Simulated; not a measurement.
B$_{2}$O$_{2}$, charge +1, doublet, geometry from GFN2-xTB (a state made from the parent by changing its charge; the spin is typed, not shown lowest); MP2/3-21G.

Starting point, a job that works:

The input:
Input:
```yaml
crystal:
  periodic: [false, false, false]
  atoms:
    - {symbol: O, position_ang: [-0.00000000, -0.00000000, -2.00248556]}
    - {symbol: B, position_ang: [-0.00000000, -0.00000000, -0.83812989]}
    - {symbol: B, position_ang: [0.00000000, 0.00000000, 0.83812989]}
    - {symbol: O, position_ang: [0.00000000, 0.00000000, 2.00248556]}
basis:
  gaussian:
    orbitals: 3-21G.json
total_charge: 1
magnetization: {spin_polarized: true, initial_magnetization: 1}
correlation: {method: mp2}
```
The basis file holds 3-21G in the JSON format of the Basis Set Exchange.

It converges to -197.92105 Eh.

Edit:
```diff
 crystal:
-  periodic: [false, false, false]
   atoms:
```

Question: What does the program do after this edit?

Answer: periodic was left out. The program stops before any SCF cycle: `Error: YAML parse error: error: line 2 column 3: crystal: missing field 'lattice' (a structure is typed as 'lattice' and 'atoms', a molecule's as 'atoms' in Å alone, or read from a run's directory, 'checkpoint')`.

Edit:
```diff
   gaussian:
-    orbitals: 3-21G.json
+  orbitals: 3-21G.json
 total_charge: 1
```

Question: Predict the outcome of the edited job.

Answer: The block under gaussian lost its indent. The program stops before any SCF cycle: `Error: YAML parse error: error: line 9 column 11: 'gaussian:' is empty; name the basis at 'orbitals', or remove the key`.

Edit:
```diff
     orbitals: 3-21G.json
-total_charge: 1
+total_charge: 1.5
 magnetization: {spin_polarized: true, initial_magnetization: 1}
```

Question: What does the program do after this edit?

Answer: The charge isn't a whole number. The program stops before any SCF cycle: `Error: invalid value for 'total_charge': a molecule in open space takes a whole number`.

Edit:
Input:
```diff
-    - {symbol: O, position_ang: [0.00000000, 0.00000000, 2.00248556]}
+    - {symbol: O, position_ang: [0.00000000, 0.00000000, 1.18743659]}
 basis:
```

Question: What happens when this is run?

Answer: Two atoms were placed far too close. The run ends without an error, but with the wrong result: -185.61116 Eh against -197.92105 Eh for the correct input (12.31 Eh).
